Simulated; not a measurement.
U3+, 89 electrons, occupied as [Rn] 5f3.

Calculated with a radial shooting solver on a logarithmic mesh with Libxc functionals: scalar-relativistic Kohn-Sham, PBEsol, spin-polarised, spherical densities, finite nucleus; open shells are filled with parallel spins first (spin-orbit coupling, left out, can overturn this in heavy ions); Fermi nuclear charge, rms radius 5.8571 fm.

Energy parts (eV):
total: -760647.32
kinetic: 893181.97
electron-nucleus: -1922425.47
Hartree: 281230.91
exchange-correlation: -12634.73

Orbitals (lengths in bohr, moments of r in powers of bohr; <r^-3> diverges for s and p1/2; r(90%) holds 90 % of the orbital's charge):
orbital	occ.	eigenvalue (eV)	<r^-3>	r(90%)
1s down	1	-115905.1	-	0.0253
1s up	1	-115905.1	-	0.0253
2s up	1	-21693.26	-	0.0896
2s down	1	-21693.25	-	0.0896
2p up	3	-18043.58	47470	0.0874
2p down	3	-18043.58	47470	0.0874
3s up	1	-5494.462	-	0.217
3s down	1	-5494.199	-	0.217
3p up	3	-4480.639	11510	0.228
3p down	3	-4480.366	11510	0.228
3d up	5	-3597.036	1280	0.214
3d down	5	-3596.823	1280	0.214
4s up	1	-1416.529	-	0.458
4s down	1	-1416.347	-	0.458
4p up	3	-1085.089	3027	0.498
4p down	3	-1084.932	3026	0.498
4d up	5	-750.3713	306.7	0.530
4d down	5	-750.2002	306.6	0.530
4f up	7	-395.5218	68.45	0.550
4f down	7	-395.2593	68.45	0.550
5s up	1	-332.6851	-	0.942
5s down	1	-331.7852	-	0.941
5p up	3	-230.2566	714.2	1.07
5p down	3	-229.0522	718.0	1.07
5d up	5	-122.2307	58.68	1.29
5d down	5	-120.6865	59.13	1.29
6s up	1	-71.1875	-	2.07
6s down	1	-69.4784	-	2.08
6p up	3	-46.1509	120.6	2.54
6p down	3	-44.7824	117.4	2.56
5f up	3	-26.4668	5.735	2.24
5f down	0	-24.8106	5.656	2.29

The highest occupied level is 5f up at -26.467 eV. Summed over all electrons, <r^2> = 51.94 bohr^2, which gives a Langevin (diamagnetic) susceptibility term of -41.1 x 10^-6 cm^3/mol. The electron density at the nucleus is 6.756e+06 e/bohr^3 (large components only).

The run behind this needed 0.33 s of wall time on one thread (processor not recorded).
